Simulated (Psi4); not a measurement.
H6AlO2Si2, charge +1, singlet, at a GFN2-xTB geometry (such geometries of metal compounds can be far from the true shape).

The Psi4 input:
```
memory 2 GB

molecule mol {
1 1
Al    0.000000   -0.000000   -0.000000
O    -1.350764    0.168450    0.862441
Si   -2.818390    0.351474    1.799496
H    -2.609435   -0.648004    2.843649
H    -3.831695    0.040158    0.794922
H    -2.716136    1.749824    2.208194
O     1.350764   -0.168450   -0.862441
Si    2.818390   -0.351474   -1.799496
H     2.371905   -1.273484   -2.840371
H     3.725799   -0.896794   -0.793461
H     3.059563    1.028301   -2.212933
}

set {
  basis cc-pv(t+d)z
  reference rks
}

energy('b3lyp')
print_variables()
```

Question: What does this run give for the total energy, number of basis functions?

Answer: 
| Item | Result |
|---|---|
| total energy | -975.5263 Eh |
| number of basis functions | 261 |

Question: Roughly what does it cost on one core?

Answer: around 40 core-seconds (rough).
